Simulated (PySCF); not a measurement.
C4H9F. Atoms are numbered in the order given.

```xyz
14

C      1.5454    -1.2097    -0.6108
C      0.6865     0.0443    -0.7748
C     -0.1839     0.3721     0.4370
C     -1.2784    -0.6410     0.7299
F     -0.7874     1.6174     0.2102
H      2.2050    -1.3579    -1.4885
H      0.9291    -2.1257    -0.5049
H      2.1972    -1.1413     0.2854
H      1.3319     0.9286    -0.9608
H      0.0226    -0.0490    -1.6619
H      0.4695     0.4888     1.3351
H     -0.8504    -1.6266     1.0004
H     -1.9059    -0.2948     1.5741
H     -1.9297    -0.7733    -0.1583
```

Coordinates come from a PBE-D3(BJ)/def2-SVP optimisation. The values are those of a single conformer.

Calculation: r2SCAN/def2-TZVP in PySCF.

ESP charges are fitted to the potential on shells at 1.4 to 2.0 van der Waals radii. Atomic charges (e):

```
atom  meta-Löwdin    IAO  Mulliken  Löwdin  ESP fit
----  -----------  -----  --------  ------  -------
C1          -0.34  -0.42     -0.37   -0.31    -0.36
C2          -0.20  -0.26     -0.12   -0.28    -0.01
C3           0.23   0.20      0.19   -0.36     0.42
C4          -0.35  -0.44     -0.35   -0.29    -0.52
F5          -0.34  -0.35     -0.25    0.08    -0.32
H6           0.12   0.15      0.12    0.12     0.11
H7           0.11   0.14      0.11    0.12     0.09
H8           0.11   0.14      0.10    0.12     0.09
H9           0.11   0.14      0.10    0.14     0.03
H10          0.11   0.13      0.09    0.14     0.04
H11          0.09   0.12      0.05    0.13     0.01
H12          0.12   0.15      0.11    0.13     0.13
H13          0.12   0.15      0.12    0.13     0.14
H14          0.12   0.14      0.11    0.13     0.14
```

**Question.** Give the Mayer and Wiberg (Löwdin basis) orders of the bonds. (Estimate from the structure and the level; the computed values follow.)

**Answer.** 
```tsv
bond	Mayer	Wiberg
C1–C2	0.96	1.29
C2–C3	0.97	1.20
C3–C4	0.97	1.28
C3–F5	0.98	1.57
C1–H6	0.97	0.90
C1–H7	0.97	0.91
C1–H8	0.97	0.91
C2–H9	0.96	0.84
C2–H10	0.96	0.84
C3–H11	0.97	0.83
C4–H12	0.96	0.89
C4–H13	0.97	0.90
C4–H14	0.96	0.90
```
